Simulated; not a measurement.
Values are calculated unless marked as measured or tabulated.
Polarisability of the actinium ion Ac+, [Rn] 7s2, at imaginary frequency. Code: a radial shooting solver on a logarithmic mesh with Libxc functionals. Model: scalar-relativistic Kohn-Sham, exchange-only LDA, spin-unpolarised, spherical densities, finite nucleus; Fermi nuclear charge, rms radius 5.6697 fm. Response by self-consistent Sternheimer equations with the Hartree and adiabatic exchange-only LDA kernel, the relativistic mass of each level held fixed and spin-orbit coupling left out.

w (hartree),alpha1(iw) (bohr^3),alpha2(iw) (bohr^5)
0.00266,100.4,2727
0.0143,99.70,2619
0.0360,96.01,2183
0.0697,85.87,1562
0.118,68.30,1085
0.186,48.14,758.6
0.280,31.54,510.3
0.413,20.34,322.1
0.605,13.15,191.3
0.892,8.338,107.2
1.35,4.976,55.88
2.12,2.713,26.14
3.59,1.298,10.33
6.94,0.4806,3.088
17.5,0.1096,0.5303

Static values: alpha1 = 100.4 bohr^3 (14.88 angstrom^3; uncoupled 182.1), alpha2 = 2731 bohr^5, alpha3 = 36370 bohr^7. C6 = 1434, C8 = 135900, triple-dipole C9 = 101000 atomic units. One-pole (London) frequency 4 C6 / (3 alpha1^2) = 0.190 hartree, against 0.313 for minus the highest occupied eigenvalue.

Cost: the calculation behind this took 7.8 s of wall time on one thread (processor not recorded).
